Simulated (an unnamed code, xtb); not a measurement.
# C2H6AlF: 4 structures ranked

4 gas-phase structures of C2H6AlF, from a drawn sample of its isomers (lower ones may exist). Each was relaxed with GFN2-xTB:

A. the triplet with the links of `[CH3][Al]([CH3])[F]`
B. a singlet given by its coordinates
C. `[CH3][Al]([CH3])[F]`, a singlet
D. a singlet given by its coordinates

D (Å):

```csv
atom,x (Å),y (Å),z (Å)
C,0.5293,-0.9347,-1.7380
C,0.3883,-0.5503,-0.2535
Al,0.2102,1.4350,-0.0519
F,-0.4244,2.3727,-1.2520
H,-0.2741,-0.4910,-2.3269
H,0.6422,2.2470,1.1684
H,-0.4852,-1.0749,0.1585
H,0.4920,-2.0157,-1.8743
H,1.2434,-0.9373,0.3123
H,1.4736,-0.5717,-2.1419
```

Close contacts (Å): C1–C2 1.54, C2–Al3 2.00, Al3–F4 1.65, C1–H5 1.09, C1–H8 1.09, C1–H10 1.09, C2–H7 1.10, C2–H9 1.10, Al3–H6 1.53.

B (Å):

```xyz
10

C     1.6688   -0.4868   -0.1948
C    -1.6068    0.3450    0.7742
Al   -0.0166    0.5340   -0.4188
F    -1.6308   -0.4835   -0.4911
H     2.1065   -0.3389    0.7988
H     2.4261   -0.1655   -0.9178
H     1.5550   -1.5693   -0.3185
H    -0.2358    1.6232   -1.4809
H    -2.5167    0.9438    0.6900
H    -1.7498   -0.4020    1.5589
```

Close contacts (Å): C1–Al3 1.98, C2–Al3 2.00, C2–F4 1.51, Al3–F4 1.91, C1–H5 1.10, C1–H6 1.10, C1–H7 1.10, C2–H9 1.09, C2–H10 1.09, Al3–H8 1.54.

Task: Estimate their order in r2SCAN-D4/def2-SVP energy at these geometries, lowest first.

Result: Calculated order at r2SCAN-D4/def2-SVP: C (0.0), D (16.4), B (72.0), A (93.4) kcal/mol.

Energies above the lowest of each column, in kcal/mol; the last columns are at B3LYP-D3(BJ)/def2-SVP geometries and were run for some of them only (a dash: not run or not comparable):

| structure | GFN2-xTB | HF/STO-3G | r2SCAN-D4/def2-SVP | B3LYP-D3(BJ)/def2-SVP | CCSD(T)/def2-SVP + ΔMP2/def2-TZVPP |
| --- | --- | --- | --- | --- | --- |
| C | 6.7 | 0.0 | 0.0 | 0.0 | 0.0 |
| D | 0.0 | 16.1 | 16.4 | 13.6 | 15.1 |
| B | 65.4 | 47.2 | 72.0 | 69.8 | 74.0 |
| A | – | 144.3 | 93.4 | – | – |

CCSD(T)/def2-SVP + ΔMP2/def2-TZVPP puts C lowest of those it was run on; GFN2-xTB picks D. Frequencies (B3LYP-D3(BJ)/def2-SVP) were run for B, C, D alone. GFN2-xTB has no spin polarisation and isn't compared across spin states. Open shells are spin-unrestricted. ΔMP2 is the change of the MP2 energy from the smaller to the larger basis.

Programs: unnamed code, xtb 6.7.1.

Wall time of the runs with 10 atoms in the input: unnamed code (20 runs), 0.44 s to 6.3 min each. They ran on 2 threads of Intel Xeon at 2.5 GHz (Skylake/Cascade Lake). The times give a sense of scale. The hosts were shared, and the unnamed code was a development build.
